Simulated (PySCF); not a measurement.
BF3, charge -1, doublet, at the geometry optimised at the base level (a state made from the parent by changing its charge; the spin is typed, not shown lowest) (in this run its highest filled SCF level lies above zero, so its values depend strongly on the basis, on diffuse functions most of all). Base run: PySCF with PBE0/3-21G, frequencies.

Here is a job for PySCF.
```python
from pyscf import gto, scf, dft
from pyscf.hessian import thermo

mol = gto.M(
    atom='''
B    -0.106057    0.161199    0.356336
F    -1.059907   -0.825561   -0.027333
F    -0.059867    1.181360   -0.637578
F     1.178695   -0.445354    0.466948
''',
    basis='3-21g',
    charge=-1,
    spin=1,
    verbose=3,
)

mf = dft.UKS(mol)
mf.xc = 'pbe0'
mf.kernel()
hess = mf.Hessian().kernel()
freq = thermo.harmonic_analysis(mf.mol, hess)
print('frequencies / cm-1', freq['freq_wavenumber'].round(1))
th = thermo.thermo(mf, freq['freq_au'], 298.15, 101325)
thermo.dump_thermo(mf.mol, th)
```

The base run was repeated with changes; each row names its change, and settings that it needs were set with it.

```
change                                          lowest frequency (cm⁻¹, imaginary negative)  highest frequency (cm⁻¹)  ZPE (kcal/mol)  G - E (kcal/mol)  S (cal/mol/K)  symmetry number
----------------------------------------------  -------------------------------------------  ------------------------  --------------  ----------------  -------------  ---------------
base                                                                                    408                      1186            6.86             -9.44           64.4                3
grids.level = 5                                                                         407                      1185            6.85             -9.45           64.4                3
pressure (Pa) = 1000                                                                    408                      1186            6.86            -12.17           73.5                3
basis, same geometry = STO-3G                                                           430                      1190            6.96             -9.31           64.2                3
grids.level = 1                                                                         441                      1202            7.04             -9.22           64.1                3
rotations projected out = off                                                           -36                      1186            6.93            -11.87           76.5                3
geometry = optimised, then displaced by 0.05 Å                                          389                      1046            6.25            -10.78           67.0                1
temperature (K) = 1000                                                                  408                      1186            6.86            -62.32           83.7                3
temperature (K) = 600                                                                   408                      1186            6.86            -30.53           74.7                3
```

Harmonic values, unscaled, for an ideal gas; the base geometry was optimised at the base level, and rows that don't name a geometry use it.

Open shells are given as the SCF converged; they aren't shown to be the lowest states, and a large step between rows can be another state.
